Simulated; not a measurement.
Relaxation of PdH (multiplicity 4; pre-relaxed with PBE0/def2-TZVP with def2 ECPs). Method: CCSD(T)/def2-TZVP with def2 ECPs, unrestricted, no frozen orbitals as run.

Input:
```yaml
crystal:
  periodic: [false, false, false]
  atoms:
    - { symbol: Pd, position_ang: [-0.000102, -0.018318, -0.849297] }
    - { symbol: H, position_ang: [0.000102, 0.018318, 0.849297] }
basis:
  gaussian: { orbitals: def2-TZVP }
correlation:
  method: ccsd_t
scf:
  omitted_lower_state_checks: [cluster_reference, increment]
magnetization:
  spin_polarized: true
  initial_magnetization: 3
relax:
  f_tol: 0.004
  max_steps: 150
  escape_saddle: false
```

Output:

```
[...]
integrals: 0.02 GiB planned
460 factors; integrals over basis functions are off by at most 5.4e-4 eV
mean field: 0.08 GiB planned
mean field evaluation 192: about -3469.9852 eV, gradient 2.0e-6 eV
mean field -3469.98518258 eV, -127.5196034195 hartree, gradient 2.0e-6 eV, S^2 3.760815; 0 other end points of the search recorded, 0 dependent functions left out
reference -3469.98518258 eV, -127.5196034195 hartree; 11, 8 occupied and 35, 38 virtual orbitals, 460 factors
densities: 0.19 GiB planned
second order -11.71879912 eV of doubles, -0.00000000 eV of singles
coupled cluster: 0.16 GiB planned
cycle   1  -11.19542266 eV  change    5.2e-1 eV  update   8.0e-2  0.07 s
cycle   2  -11.49215028 eV  change   -3.0e-1 eV  update   2.9e-2  0.07 s
cycle   3  -11.55548444 eV  change   -6.3e-2 eV  update   1.9e-2  0.07 s
cycle   4  -11.54645991 eV  change    9.0e-3 eV  update   1.1e-2  0.07 s
cycle   5  -11.54918646 eV  change   -2.7e-3 eV  update   6.6e-3  0.07 s
cycle   6  -11.55718492 eV  change   -8.0e-3 eV  update   3.1e-3  0.07 s
cycle   7  -11.55656610 eV  change    6.2e-4 eV  update   9.1e-4  0.07 s
cycle   8  -11.55641909 eV  change    1.5e-4 eV  update   4.1e-4  0.07 s
cycle   9  -11.55664504 eV  change   -2.3e-4 eV  update   1.6e-4  0.07 s
cycle  10  -11.55648820 eV  change    1.6e-4 eV  update   6.5e-5  0.07 s
cycle  11  -11.55658080 eV  change   -9.3e-5 eV  update   2.9e-5  0.07 s
cycle  12  -11.55656622 eV  change    1.5e-5 eV  update   1.2e-5  0.07 s
cycle  13  -11.55657086 eV  change   -4.6e-6 eV  update   5.9e-6  0.07 s
cycle  14  -11.55656859 eV  change    2.3e-6 eV  update   2.9e-6  0.07 s
cycle  15  -11.55656548 eV  change    3.1e-6 eV  update   1.0e-6  0.07 s
cycle  16  -11.55656572 eV  change   -2.4e-7 eV  update   3.1e-7  0.07 s
cycle  17  -11.55656574 eV  change   -1.8e-8 eV  update   1.6e-7  0.07 s
perturbative tasks: 0 of 4400
perturbative tasks: 220 of 4400
perturbative tasks: 440 of 4400
perturbative tasks: 660 of 4400
perturbative tasks: 880 of 4400
perturbative tasks: 1100 of 4400
perturbative tasks: 1320 of 4400
perturbative tasks: 1540 of 4400
perturbative tasks: 1760 of 4400
perturbative tasks: 1980 of 4400
perturbative tasks: 2200 of 4400
perturbative tasks: 2420 of 4400
perturbative tasks: 2640 of 4400
perturbative tasks: 2860 of 4400
perturbative tasks: 3080 of 4400
perturbative tasks: 3300 of 4400
perturbative tasks: 3520 of 4400
perturbative tasks: 3740 of 4400
perturbative tasks: 3960 of 4400
perturbative tasks: 4180 of 4400
perturbative correction -0.24390621 eV, -0.0089633881 hartree
the calculation of the forces begins
relax step   2: F+E_penalty+E_count = -3481.78565453 eV  Δ(F+E_penalty+E_count) = -1.053e-2 eV  max|allowed force component| = 5.383e-2 eV/Å  Δτ_max = 0.0219 Å  (45 SCF iters, accepted)
these checks for a lower state are left out or cut short: starts, cluster_reference, orbital_swaps, neighbouring_geometries, increment
integrals: 0.02 GiB planned
460 factors; integrals over basis functions are off by at most 5.4e-4 eV
mean field: 0.08 GiB planned
mean field -3469.98358466 eV, -127.5195446970 hartree, gradient 2.8e-6 eV, S^2 3.760668; 0 other end points of the search recorded, 0 dependent functions left out
reference -3469.98358466 eV, -127.5195446970 hartree; 11, 8 occupied and 35, 38 virtual orbitals, 460 factors
densities: 0.19 GiB planned
second order -11.72313238 eV of doubles, -0.00000000 eV of singles
coupled cluster: 0.16 GiB planned
cycle   1  -11.19840620 eV  change    5.2e-1 eV  update   8.0e-2  0.07 s
cycle   2  -11.49451993 eV  change   -3.0e-1 eV  update   2.9e-2  0.07 s
cycle   3  -11.55761461 eV  change   -6.3e-2 eV  update   1.9e-2  0.07 s
cycle   4  -11.54854163 eV  change    9.1e-3 eV  update   1.0e-2  0.07 s
cycle   5  -11.55112466 eV  change   -2.6e-3 eV  update   6.5e-3  0.07 s
cycle   6  -11.55896772 eV  change   -7.8e-3 eV  update   3.1e-3  0.07 s
cycle   7  -11.55837749 eV  change    5.9e-4 eV  update   9.0e-4  0.08 s
cycle   8  -11.55822788 eV  change    1.5e-4 eV  update   4.0e-4  0.07 s
cycle   9  -11.55844813 eV  change   -2.2e-4 eV  update   1.5e-4  0.08 s
cycle  10  -11.55829541 eV  change    1.5e-4 eV  update   6.3e-5  0.08 s
cycle  11  -11.55838553 eV  change   -9.0e-5 eV  update   2.8e-5  0.08 s
cycle  12  -11.55837160 eV  change    1.4e-5 eV  update   1.2e-5  0.07 s
cycle  13  -11.55837588 eV  change   -4.3e-6 eV  update   5.9e-6  0.07 s
cycle  14  -11.55837369 eV  change    2.2e-6 eV  update   2.9e-6  0.07 s
cycle  15  -11.55837073 eV  change    3.0e-6 eV  update   1.0e-6  0.07 s
cycle  16  -11.55837085 eV  change   -1.2e-7 eV  update   3.0e-7  0.07 s
cycle  17  -11.55837088 eV  change   -3.7e-8 eV  update   1.6e-7  0.07 s
perturbative tasks: 0 of 4400
perturbative tasks: 220 of 4400
perturbative tasks: 440 of 4400
perturbative tasks: 660 of 4400
perturbative tasks: 880 of 4400
perturbative tasks: 1100 of 4400
perturbative tasks: 1320 of 4400
perturbative tasks: 1540 of 4400
perturbative tasks: 1760 of 4400
perturbative tasks: 1980 of 4400
perturbative tasks: 2200 of 4400
perturbative tasks: 2420 of 4400
perturbative tasks: 2640 of 4400
perturbative tasks: 2860 of 4400
perturbative tasks: 3080 of 4400
perturbative tasks: 3300 of 4400
perturbative tasks: 3520 of 4400
perturbative tasks: 3740 of 4400
perturbative tasks: 3960 of 4400
perturbative tasks: 4180 of 4400
perturbative correction -0.24385283 eV, -0.0089614263 hartree
the calculation of the forces begins
relax step   3: F+E_penalty+E_count = -3481.78580838 eV  Δ(F+E_penalty+E_count) = -1.538e-4 eV  max|allowed force component| = 2.652e-3 eV/Å  Δτ_max = 0.0030 Å  (46 SCF iters, accepted)
these checks for a lower state are left out or cut short: cluster_reference, increment
integrals: 0.02 GiB planned
460 factors; integrals over basis functions are off by at most 5.4e-4 eV
mean field: 0.08 GiB planned
mean field evaluation 224: about -3468.5417 eV, gradient 4.2e0 eV
mean field evaluation 256: about -3469.6252 eV, gradient 1.0e0 eV
mean field evaluation 288: about -3469.2787 eV, gradient 2.6e0 eV
mean field evaluation 320: about -3468.7371 eV, gradient 3.5e-1 eV
mean field evaluation 352: about -3469.9102 eV, gradient 2.2e0 eV
mean field -3469.98358466 eV, -127.5195446970 hartree, gradient 2.8e-6 eV, S^2 3.760668; 16 other end points of the search recorded, 0 dependent functions left out
reference -3469.98358466 eV, -127.5195446970 hartree; 11, 8 occupied and 35, 38 virtual orbitals, 460 factors
densities: 0.19 GiB planned
second order -11.72313238 eV of doubles, -0.00000000 eV of singles
coupled cluster: 0.16 GiB planned
cycle   1  -11.19840620 eV  change    5.2e-1 eV  update   8.0e-2  0.07 s
cycle   2  -11.49451993 eV  change   -3.0e-1 eV  update   2.9e-2  0.07 s
cycle   3  -11.55761461 eV  change   -6.3e-2 eV  update   1.9e-2  0.07 s
cycle   4  -11.54854163 eV  change    9.1e-3 eV  update   1.0e-2  0.07 s
cycle   5  -11.55112466 eV  change   -2.6e-3 eV  update   6.5e-3  0.07 s
cycle   6  -11.55896772 eV  change   -7.8e-3 eV  update   3.1e-3  0.07 s
cycle   7  -11.55837749 eV  change    5.9e-4 eV  update   9.0e-4  0.07 s
cycle   8  -11.55822788 eV  change    1.5e-4 eV  update   4.0e-4  0.07 s
cycle   9  -11.55844813 eV  change   -2.2e-4 eV  update   1.5e-4  0.06 s
cycle  10  -11.55829541 eV  change    1.5e-4 eV  update   6.3e-5  0.07 s
cycle  11  -11.55838553 eV  change   -9.0e-5 eV  update   2.8e-5  0.07 s
cycle  12  -11.55837160 eV  change    1.4e-5 eV  update   1.2e-5  0.07 s
cycle  13  -11.55837588 eV  change   -4.3e-6 eV  update   5.9e-6  0.07 s
cycle  14  -11.55837369 eV  change    2.2e-6 eV  update   2.9e-6  0.07 s
cycle  15  -11.55837073 eV  change    3.0e-6 eV  update   1.0e-6  0.07 s
cycle  16  -11.55837085 eV  change   -1.2e-7 eV  update   3.0e-7  0.07 s
cycle  17  -11.55837088 eV  change   -3.6e-8 eV  update   1.6e-7  0.06 s
perturbative tasks: 0 of 4400
perturbative tasks: 220 of 4400
perturbative tasks: 440 of 4400
perturbative tasks: 660 of 4400
perturbative tasks: 880 of 4400
perturbative tasks: 1100 of 4400
perturbative tasks: 1320 of 4400
perturbative tasks: 1540 of 4400
perturbative tasks: 1760 of 4400
perturbative tasks: 1980 of 4400
perturbative tasks: 2200 of 4400
perturbative tasks: 2420 of 4400
perturbative tasks: 2640 of 4400
perturbative tasks: 2860 of 4400
perturbative tasks: 3080 of 4400
perturbative tasks: 3300 of 4400
perturbative tasks: 3520 of 4400
perturbative tasks: 3740 of 4400
perturbative tasks: 3960 of 4400
perturbative tasks: 4180 of 4400
perturbative correction -0.24385283 eV, -0.0089614263 hartree
the calculation of the forces begins
Total energy: -3481.78580838 eV, -127.9532684187 hartree
Atom 0 at    -0.000099    -0.017781    -0.824422 Å, force    -0.000000    -0.000057    -0.002652 eV/Å
Atom 1 at     0.000099     0.017781     0.824422 Å, force     0.000000     0.000057     0.002652 eV/Å
Dipole moment:     0.000023     0.004061     0.188297 e Å
Checks for a lower state left out: cluster_reference, increment
```

Vibrations at the relaxed geometry, end of the output:

```
perturbative tasks: 0 of 4400
perturbative tasks: 220 of 4400
perturbative tasks: 440 of 4400
perturbative tasks: 660 of 4400
perturbative tasks: 880 of 4400
perturbative tasks: 1100 of 4400
perturbative tasks: 1320 of 4400
perturbative tasks: 1540 of 4400
perturbative tasks: 1760 of 4400
perturbative tasks: 1980 of 4400
perturbative tasks: 2200 of 4400
perturbative tasks: 2420 of 4400
perturbative tasks: 2640 of 4400
perturbative tasks: 2860 of 4400
perturbative tasks: 3080 of 4400
perturbative tasks: 3300 of 4400
perturbative tasks: 3520 of 4400
perturbative tasks: 3740 of 4400
perturbative tasks: 3960 of 4400
perturbative tasks: 4180 of 4400
perturbative correction -0.24383184 eV, -0.0089606550 hartree
the calculation of the forces begins
Total energy: -3481.78581121 eV, -127.9532685228 hartree
Atom 0 at    -0.000099    -0.017781    -0.824422 Å, force    -0.000000    -0.000057    -0.002646 eV/Å
Atom 1 at     0.000099     0.017781     0.824422 Å, force     0.000000     0.000057     0.002647 eV/Å
Dipole moment:     0.000023     0.004061     0.188296 e Å
Vibrations: 1618.23 cm⁻¹, zero-point energy 0.100318 eV
Checks for a lower state left out: cluster_reference, increment
```

Outcome: the intended bonds are there; minimum. Frozen orbitals beyond the core potentials: 0. Spin–orbit coupling is left out, which matters for heavy atoms. At this level the state lies 64.6 kcal/mol above the end found at multiplicity 2. <S²> of the reference = 3.76. Bonds are judged by distance (1.2 times the sum of covalent radii, 1.32 for bridging hydrogen, 1.5 where pieces are held stiffly; atoms across a flat four-ring of two O, N, S or halogen bridges, and doubly bridged s-block atoms, are not joined).
